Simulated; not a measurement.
Results of a calculation; reference values are marked as such.
Removal energies from the protactinium ion Pa5+, [Rn], by Delta-SCF beside the eigenvalue of the level emptied. Level of theory: scalar-relativistic Kohn-Sham, LDA (Slater exchange, Perdew-Wang correlation), spin-polarised, spherical densities, finite nucleus; Fermi nuclear charge, rms radius of each element as measured or else 0.836 A^(1/3) + 0.57 fm (a radial shooting solver on a logarithmic mesh with Libxc functionals). Open shells are filled with parallel spins first.

\begin{tabular}{lrrr}
removed from & final configuration & Delta-SCF (eV) & -eigenvalue (eV) \\ \hline
6p & [Hg] 6p5 & 76.406 & 70.241 \\
6s & [Xe] 4f14 5d10 6s1 6p6 & 103.24 & 96.165 \\
5d & [Xe] 4f14 5d9 6s2 6p6 & 157.95 & 147.83 \\
5p & [Kr] 4d10 4f14 5s2 5p5 5d10 6s2 6p6 & 263.48 & 252.32 \\
\end{tabular}

Timing: 5 timed runs behind this took 0.37 to 0.38 s of wall time each (median 0.37 s), on one thread (processor not recorded).
